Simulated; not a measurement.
C3H9BSi can be A, `BC(=C)C[SiH3]`, or B, `CB/C=C/[SiH3]`.

Computed with an electronic-structure code on PBE0-D4/def2-TZVP structures; ΔE is electronic, products minus reactants. CCSD(T)/CBS is the MP2 limit (def2-TZVPP, def2-QZVPP) plus CCSD(T) − MP2 in def2-TZVPP, frozen cores. DFT in def2-TZVPP. Each species was taken in one conformer, which may not be the lowest.

Problem. Which isomer does CCSD(T)/CBS put lower? Give the gap. (Estimate.)

Solution. The calculation gave: B, by 9.5 kcal/mol.

Problem. Give E(B) − E(A) in kcal/mol with ωB97M-V, CCSD(T)/def2-TZVPP, B2PLYP, CCSD/def2-TZVPP, HF/def2-TZVPP, MP2/def2-TZVPP, PBE-D4. (Estimate.)

Solution. The calculation gave: ωB97M-V -9.7, CCSD(T)/def2-TZVPP -9.3, B2PLYP -10.2, CCSD/def2-TZVPP -9.5, HF/def2-TZVPP -10.2, MP2/def2-TZVPP -8.6, PBE-D4 -10.0. None reverses the order clearly.

Largest T1 diagnostic: 0.011.

In def2-TZVPP, CCSD(T) changes the Hartree–Fock value by +1.0 kcal/mol (the triples alone add +0.3 kcal/mol) and MP2 changes it by +1.6 kcal/mol. The D4 term adds +1.3 kcal/mol with B3LYP and +0.7 kcal/mol with PBE0; it sums over pairs of atoms, weighted by their polarisabilities, and B3LYP, whose exchange is more repulsive, gets the larger term.

B3LYP here is the variant with VWN-RPA as its local correlation; programs differ in this.

Wall times of runs on species here (14 atoms): PBE-D4/def2-TZVPP single point (2 runs), 2.2 to 4.2 s each; B97M-V/def2-TZVPP single point, 4.7 s; MP2/def2-QZVPP single point (2 runs), 35 to 55 s each; CCSD(T)/def2-TZVPP single point (2 runs), 2.5 to 4.6 min each. They ran on 4 threads of Arm Neoverse V1 or Intel Xeon 6975P-C. The hosts were shared with other jobs. The program was a development build.
